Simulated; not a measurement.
F III, configuration [He] 2s2 2p3.

Calculated with a radial shooting solver on a logarithmic mesh with Libxc functionals: non-relativistic Kohn-Sham, exchange-only LDA, spin-polarised, spherical densities, point nucleus; open shells are filled with parallel spins first.

Energy parts (hartree):
| part | energy |
|---|---|
| total | -96.66969 |
| kinetic | 96.66969 |
| electron-nucleus | -222.70173 |
| Hartree | 37.56774 |
| exchange | -8.20539 |

Orbitals (lengths in bohr, moments of r in powers of bohr; <r^-3> diverges for s and p1/2; r(max) is where P^2 peaks; r(90%) holds 90 % of the orbital's charge):
[
 {"orbital": "1s up", "occ.": "1", "eigenvalue (hartree)": "-25.83939", "r(90%)": "0.318", "r(max)": "0.1153", "<r^-3>": "-"},
 {"orbital": "1s down", "occ.": "1", "eigenvalue (hartree)": "-25.70535", "r(90%)": "0.316", "r(max)": "0.1150", "<r^-3>": "-"},
 {"orbital": "2s up", "occ.": "1", "eigenvalue (hartree)": "-2.52119", "r(90%)": "1.44", "r(max)": "0.7358", "<r^-3>": "-"},
 {"orbital": "2s down", "occ.": "1", "eigenvalue (hartree)": "-2.21838", "r(90%)": "1.50", "r(max)": "0.7507", "<r^-3>": "-"},
 {"orbital": "2p up", "occ.": "3", "eigenvalue (hartree)": "-1.85092", "r(90%)": "1.48", "r(max)": "0.6439", "<r^-3>": "10.70"},
 {"orbital": "2p down", "occ.": "0", "eigenvalue (hartree)": "-1.53456", "r(90%)": "1.60", "r(max)": "0.6685", "<r^-3>": "9.724"}
]

The highest occupied level is 2p up at -50.366 eV. Summed over all electrons, <r^2> = 5.104 bohr^2, which gives a Langevin (diamagnetic) susceptibility term of -4.04 x 10^-6 cm^3/mol.

Cost: the run behind this took 0.08 s of wall time on one thread (processor not recorded).
